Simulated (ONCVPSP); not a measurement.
What one change does to a pseudopotential (Pa, ONCV)

* Element: protactinium (Pa)
* Generator: ONCVPSP 4.0.1
* Type: optimised norm-conserving Vanderbilt (ONCV)
* Functional: PBE
* Relativity: scalar-relativistic
* Frozen core: [Xe] 4f14 5d10
* Valence charge: 13
* Reference configuration: 5f2 6s2 6p6 6d1 7s1.5 (charge +0.5)
* Partial waves: 6s+7s: rc 2.10 bohr, ncon 5, nbas 8, qcut 4.5 1/bohr, 2 projectors; 6p: rc 1.90 bohr, ncon 5, nbas 8, qcut 3.5 1/bohr, 2 projectors, debl 2.3 Ha; 6d: rc 4.00 bohr, ncon 4, nbas 8, qcut 4.4 1/bohr, 2 projectors, debl 2.1 Ha; 5f: rc 1.70 bohr, ncon 4, nbas 9, qcut 9.6 1/bohr, 3 projectors, debl 1.2 Ha
* Local potential: polynomial inside 1.50 bohr (lpopt 2, dvloc0 6 Ha)
* Core correction: Teter function, fcfact 2.25, rcfact 1.4

Change: local potential polynomial inside 1.45 bohr (lpopt 5, dvloc0 6 Ha).

Cutoffs: the cutoffs (Ha) at which the residual kinetic energy of the hardest occupied pseudo-wave falls to 1 and 0.1 mHa per electron; they do not see the model core or the augmentation charge, which bear on the density cutoff. Errors are all-electron minus pseudo energies relative to the spin-unpolarised reference configuration.

Q: What does the change do?

A: The potential gets neither clearly harder nor softer (43 Ha and 52 Ha → 43 Ha and 52 Ha); the errors of the 4 common tests hardly move; the range in which the s phases agree narrows (upper end at the end of the scan → 2.7); neither file shows a bound ghost.

| quantity | base | changed |
| --- | --- | --- |
| cutoff, loose | 43 Ha | 43 Ha |
| cutoff, tight | 52 Ha | 52 Ha |
| bound ghosts | none | none |
| GHOST(+) flags under 300 eV | s at 197.7 eV | s at 80.3 eV |
| error for 5f2 6s2 6p6 6d1 7s2, meV [ΔE -2.67 eV] | +1.5 | +1.5 |
| error for 5f2 6s2 6p6 6d1 7s1, meV [ΔE 3.91 eV] | -2.1 | -2.1 |
| error for 5f2 6s2 6p6 6d1 7s0, meV [ΔE 15.74 eV] | -8.2 | -8.2 |
| error for 5f2 6s2 6p6 6d1.5 7s1.5, meV [ΔE -1.76 eV] | -0.5 | -0.5 |
| s: phases at 2.13 bohr within 0.05 rad from the reference energy up to (Ha; the scan ends near 5) | to the end of the scan | 2.7 |
| p: phases at 1.92 bohr within 0.05 rad from the reference energy up to (Ha; the scan ends near 5) | 3.8 | 3.6 |
| d: phases at 4.06 bohr within 0.05 rad from the reference energy up to (Ha; the scan ends near 5) | 4.3 | 4.0 |
| f: phases at 1.73 bohr within 0.05 rad from the reference energy up to (Ha; the scan ends near 5) | to the end of the scan | to the end of the scan |
| rms error of d²Exc/dni dnj with the model core, mHa | 2.34 | 2.34 |

Two timed runs behind this needed 11 s of wall time each, on one thread (processor not recorded).
